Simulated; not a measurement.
System: AlO2H5, charge 0, singlet. AlO2H5 (SMILES O.[OH][AlH2]).
B3LYP-D3(BJ)/def2-TZVP minimum from the program:
```
Al
O 1 1.7449
H 2 0.9569 1 123.62
H 1 1.5839 2 117.06 3 25.48
H 1 1.5888 4 120.76 2 153.26
O 1 2.0145 4 107.55 5 111.69
H 6 0.9660 1 115.25 4 -128.44
H 6 0.9753 7 108.30 1 106.62
```
Charge 0, spin multiplicity 1.

Total energies in cc-pV(D+d)Z, 20 correlated electrons, 7 frozen orbitals. UHF or UKS for unpaired electrons; spin-orbit terms are left out. Cores are frozen in correlated methods. No relativity.

```csv
method,program,energy (Eh),minus CCSDT(Q) (mEh)
HF,unnamed code,-394.63327,508.76
MP2,unnamed code,-395.10276,39.27
CCSD,unnamed code,-395.13139,10.64
CCSD(T),unnamed code,-395.14026,1.77
CCSDT(Q),unnamed code,-395.14203,0.00
```

Rough core times of the program's runs on a shared machine: CCSD(T) under 20 s, CCSDT(Q) 10 min.
